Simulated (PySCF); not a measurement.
**A single-point calculation**

[RaCl3(H2O)]− (singlet). PySCF 2.14.0, RKS wB97X, Ra CRENBL with ECP78, Cl def2-SVP, O def2-SVP, H def2-SVP; non-relativistic Hamiltonian with scalar-relativistic core potentials where named; density fitting; no spin-orbit coupling. Purpose: level wB97X. The geometry is a saddle point of the state and level it was relaxed for.

```python
mol = gto.M(atom='''
Ra     0.39577     0.21449    -0.21449
Cl     1.87178     2.02269     1.55149
Cl    -2.47225    -0.43348     0.43348
Cl     1.87178    -1.55149    -2.02269
O     -1.76560     1.63580    -1.63580
H     -2.18450     1.80445    -0.77516
H     -2.18450     0.77516    -1.80445''',
    basis={'Ra': 'CRENBL', 'Cl': 'def2-SVP', 'O': 'def2-SVP', 'H': 'def2-SVP'},
    ecp={'Ra': 'CRENBL'},
    charge=-1, spin=0)
mf = dft.RKS(mol, xc='WB97X')
mf.grids.atom_grid = (75, 302)
mf = mf.density_fit()  # fitting sets: Ra AutoAux, Cl def2-universal-JKFIT, O def2-universal-JKFIT, H def2-universal-JKFIT
mf.conv_tol = 1e-08; mf.max_cycle = 55
mf.kernel(dm0)  # dm0: converged density of the relaxed state
mf.nuc_grad_method().kernel()
```

Run from Python with OMP_NUM_THREADS=2; the lines above give its settings. Where DIIS fails, smearing, a level shift and second-order steps follow.
It took 13 s on 2 threads of AMD EPYC 7R43 64-Core Processor (Zen 3), on a shared host, from an already converged density.

(1) Where do the frontier levels lie, over both spins?

(2) What are the Mulliken charges and spins?

(3) What forces act on the atoms (eV/Å)?

The geometry was relaxed with PBE0 (Ra CRENBL with ECP78, Cl def2-SVP, O def2-SVP, H def2-SVP).

## Answers

(1) HOMO -5.81 eV, LUMO 3.83 eV. 

(2) 
```tsv
atom	charge (e)	spin (e)
Ra1	0.798	0.000
Cl2	-0.603	0.000
Cl3	-0.636	0.000
Cl4	-0.603	0.000
O5	-0.294	0.000
H6	0.169	0.000
H7	0.169	0.000
```

(3) 
```
Ra   0.05  0.00  0.00
Cl   0.02  0.06  0.05
Cl  -0.08 -0.01  0.01
Cl   0.02 -0.05 -0.06
O   -0.04 -0.06  0.06
H    0.01  0.02 -0.04
H    0.01  0.04 -0.02
```
Forces carry noise of the integration grid, about 0.01 to 0.03 eV/Å.
